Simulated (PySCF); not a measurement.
An unknown gives this computed stick spectrum. Method used: PySCF, TDDFT CAM-B3LYP/def2-SVPD, vertical, gas phase, core orbitals frozen in the response. Geometries: PBE0-D3(BJ)/def2-SVP, one conformer each. Relativistic effects are left out although some hold elements past zinc.

| state | E (eV) | f |
| --- | --- | --- |
| S1 | 4.58 | 0.049 |
| S2 | 5.70 | 0.0005 |
| S3 | 6.07 | 0.063 |
| S4 | 6.37 | 0.038 |
| S5 | 6.51 | 0.100 |
| S6 | 6.87 | 0.029 |
| S7 | 7.01 | 0.019 |
| S8 | 7.40 | 0.182 |
| S9 | 7.54 | 0.030 |
| S10 | 7.76 | 0.012 |

Triplets computed (Tamm–Dancoff): 3.78, 5.22, 5.43, 5.68 eV.

Problem. Which candidate is it?
A. `[AsH2]BC1CCC1`
B. `[H][As]([H])C(F)(F)F`
C. `C([AsH2])CCF`

Solution. A. Its S1, at 4.58 eV, is the lowest among the candidates; the nearest of the others has S1 at 6.34 eV. S1 is HOMO→LUMO (88%). Löwdin shares by element: HOMO arsenic 58%, boron 18%, hydrogen 11% or more; LUMO boron 44%, arsenic 18%, carbon 11% or more, hydrogen 8% or more (atoms not listed hold the other 19%). At the same level the other candidates give, for their lowest levels:
- `FCCC[AsH2]`: 6.34 eV (f 0.071); 6.82 eV (f 0.130); 7.03 eV (f 0.079); 7.81 eV (f 0.022); 8.13 eV (f 0.027); T1 5.40 eV; HOMO -8.36, LUMO 1.02 eV
- `[H][As]([H])C(F)(F)F`: 6.68 eV (f 0.074); 7.40 eV (f 0.067); 7.48 eV (f 0.127); 8.67 eV (f 0.066); 8.71 eV (f 0.001); T1 5.40 eV; HOMO -9.73, LUMO 0.43 eV

The values belong to the conformer `[AsH2:1][BH:2][CH:3]1[CH2:4][CH2:5][CH2:6]1`: As1–B2–C3–C4 -19°, H–As1–B2–C3 -139°, H–As1–B2–C3 -41°.

Without π bonds the low states may be Rydberg-like; a valence basis with one diffuse set may place them up to an eV too high.

Timing: 3 timed runs behind this (TDDFT CAM-B3LYP/def2-SVPD; inputs of 7 to 16 atoms) needed 11 s to 1.9 min of wall time each, on one thread of Arm Neoverse V2 (where recorded). Some hosts were shared, so the times are rough.
